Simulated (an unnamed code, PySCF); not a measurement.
CH7AlO2Si, SMILES C[SiH2][Al]([OH])[OH]. Atoms are numbered in the order given.

```xyz
12

Si     1.4577    -0.3981    -0.5577
C      2.5599     0.0507     0.9104
Al    -0.8881     0.0180    -0.0890
O     -1.2810     0.6416     1.4484
O     -2.0556    -0.3166    -1.2826
H      1.6548    -1.8430    -0.9139
H      1.8808     0.3871    -1.7652
H      2.4479     1.1150     1.1664
H      3.6195    -0.1430     0.6845
H      2.2804    -0.5376     1.7973
H     -2.1372     0.8672     1.8133
H     -3.0068    -0.2114    -1.2612
```

Geometry: PBE0-D3(BJ)/def2-SVP. The structure was generated by enumeration; whether it is a known compound was not checked. Other conformers were not sampled.

Two levels are set side by side: PBE-D3(BJ)/def2-SVP (unnamed code) and PBE0-D3(BJ)/def2-SVP (unnamed code). Each level has its own optimised geometry; the coordinates shown are those of the second. Frequencies come from the Hessian of PySCF at each geometry. Differences are taken from unrounded values.

```tsv
quantity	PBE0-D3(BJ)
mean bond length (Å)	1.449
bond Si1–C2 (Å)	1.890
bond Si1–Al3 (Å)	2.428
bond Al3–O4 (Å)	1.705
bond Al3–O5 (Å)	1.703
bond Si1–H6 (Å)	1.501
bond Si1–H7 (Å)	1.501
bond C2–H8 (Å)	1.100
bond C2–H9 (Å)	1.101
bond C2–H10 (Å)	1.100
bond O4–H11 (Å)	0.958
bond O5–H12 (Å)	0.957
highest harmonic wavenumber (cm⁻¹)	3997
mean harmonic wavenumber (cm⁻¹)	1187
zero-point energy (kcal/mol)	50.91
```

What does PBE-D3(BJ) give, and how far is it from PBE0-D3(BJ)? (Estimate from the structure and the level; the computed values follow.)


```
quantity                            PBE-D3(BJ)  PBE-D3(BJ) minus PBE0-D3(BJ)
----------------------------------  ----------  ----------------------------
mean bond length (Å)                     1.460                         0.011
bond Si1–C2 (Å)                          1.901                         0.011
bond Si1–Al3 (Å)                         2.434                         0.006
bond Al3–O4 (Å)                          1.723                         0.018
bond Al3–O5 (Å)                          1.721                         0.018
bond Si1–H6 (Å)                          1.511                         0.010
bond Si1–H7 (Å)                          1.511                         0.010
bond C2–H8 (Å)                           1.108                         0.008
bond C2–H9 (Å)                           1.109                         0.008
bond C2–H10 (Å)                          1.108                         0.008
bond O4–H11 (Å)                          0.969                         0.012
bond O5–H12 (Å)                          0.969                         0.012
highest harmonic wavenumber (cm⁻¹)        3819                          -178
mean harmonic wavenumber (cm⁻¹)           1148                           -39
zero-point energy (kcal/mol)             49.25                         -1.67
```

Exact exchange shortens and stiffens bonds; PBE has none. Differences between two approximate levels are no errors against the true value.
